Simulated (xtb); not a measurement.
The aim was a calculation of ClLi (SMILES [Li][Cl]), singlet, at a GFN2-xTB geometry (such geometries of metal compounds can be far from the true shape) with GFN2-xTB with ALPB(water) in xtb 6.7.1.

Input for xtb:
```
$ xtb mol.xyz --gfn 2 --chrg 0 --uhf 0 --alpb water --json

# file mol.xyz
3

Li   -0.00000000   -0.00000000   -1.66311369
Cl    0.00000000    0.00000000    0.29349065
Cl    0.00000000    0.00000000    0.29349065
```

Output, abridged:

```
   ID    Z sym.   atoms
    1    3 Li     1
    2   17 Cl     2, 3

           -------------------------------------------------
          |                Calculation Setup                |
           -------------------------------------------------

########################################################################
[ERROR] Program stopped due to fatal error
-3- Some atoms in the start geometry are *very* close
-2- XTB REFUSES TO CONTINUE WITH THIS CALCULATION!
-1- Found *very* short distance of  0.000E+00 for Cl2-Cl3
########################################################################
```

Q: Why isn't this the intended calculation, and what should change?

A: The line of atom 2 was pasted twice. The program stops before any SCF cycle: `-1- Found *very* short distance of  0.000E+00 for Cl2-Cl3`. Mend: delete the second copy.
```diff
 # file mol.xyz
-3
+2
-Cl    0.00000000    0.00000000    0.29349065
```
The mended run converges to -4.90840 Eh.
